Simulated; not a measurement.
Species: Rh4+. Configuration: [Kr] 4d5.

All-electron calculation, scalar-relativistic Kohn-Sham, TASK exchange with Perdew-Wang LDA correlation, spin-unpolarised, spherical densities, finite nucleus; meta-GGA in the generalised Kohn-Sham scheme; Fermi nuclear charge, rms radius 4.4945 fm. Program: a radial shooting solver on a logarithmic mesh with Libxc functionals.

Energy parts (eV):
part                       energy
total                 -130061.615
kinetic                134679.323
electron-nucleus      -311770.014
Hartree                 50731.550
exchange-correlation    -3702.475

Orbitals (lengths in bohr, moments of r in powers of bohr; r(max) is where P^2 peaks; r(90%) holds 90 % of the orbital's charge):
\begin{tabular}{lrrrrr}
orbital & occ. & eigenvalue (eV) & <r^2> & r(max) & r(90%) \\ \hline
1s & 2 & -23142.21 & 0.001441 & 0.02118 & 0.0586 \\
2s & 2 & -3419.938 & 0.02380 & 0.1198 & 0.220 \\
2p & 6 & -3069.494 & 0.01874 & 0.09578 & 0.202 \\
3s & 2 & -662.2059 & 0.1748 & 0.3516 & 0.576 \\
3p & 6 & -546.2090 & 0.1772 & 0.3447 & 0.588 \\
3d & 10 & -360.1551 & 0.1637 & 0.2915 & 0.587 \\
4s & 2 & -138.5279 & 1.073 & 0.8813 & 1.41 \\
4p & 6 & -104.6999 & 1.272 & 0.9394 & 1.55 \\
4d & 5 & -54.4784 & 1.920 & 1.087 & 1.95 \\
\end{tabular}

The highest occupied level is 4d at -54.478 eV. The density falls to 0.001 e/bohr^3 at r = 2.93 bohr. For comparison, the ionisation energy in NIST's Atomic Spectra Database is 63 eV (theoretical). In exact Kohn-Sham theory the highest level is minus the ionisation energy, but local and semilocal functionals leave it too shallow, through self-interaction and a potential that decays too fast; potentials with the right tail come closer.

Run on one thread of a shared host, so times are rough (Intel(R) Xeon(R) Platinum 8375C CPU @ 2.90GHz): 0.1 s of CPU time, 0.11 s wall, 15 iterations on 2189 mesh points.

Beside tabulated values, note that spin-unpolarised runs miss the spin-polarisation part of the exchange energy of open shells.
